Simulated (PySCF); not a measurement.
Problem. Write a Z-matrix for `C[SiH2]SC` as optimised with PBE0-D3(BJ)/def2-SVP.

Solution. 
Z-matrix in Å and degrees, rows numbered from 1:
```
C 
Si  1  1.8723
S   2  2.1445  1  107.43
C   3  1.8216  2   99.74  1   178.46
H   1  1.1009  2  110.51  3  -178.18
H   1  1.1003  2  110.78  3    61.81
H   1  1.1005  2  110.49  3   -58.35
H   2  1.4984  1  111.11  3  -120.71
H   2  1.4984  1  111.25  3   120.20
H   4  1.0995  3  111.39  2   -61.71
H   4  1.0986  3  106.89  2   179.73
H   4  1.0996  3  111.48  2    61.17
```

The 4 heavy atoms lie in one plane (0.012 Å rms). Si2 (SiH2 silicon) is tetrahedral (angles from 107.0° to 111.2°).

Level of theory: PBE0-D3(BJ)/def2-SVP geometry optimisation, gas phase in PySCF 2.14.0.

Point group: near Cs, missed by 0.08 Å at most; the miss may be what the optimiser left on a soft mode. PBE0-D3(BJ)/def2-SVP frequencies: not computed here. The numbers are those of one conformer (C1–Si2–S3–C4 178°).

The run took 53 s of wall time on one thread of an Arm Neoverse N1, no GPU, shared host with 64 logical CPUs at a one-minute load of 60, and the process peaked at 0.42 GiB of memory. This is the geometry optimisation.
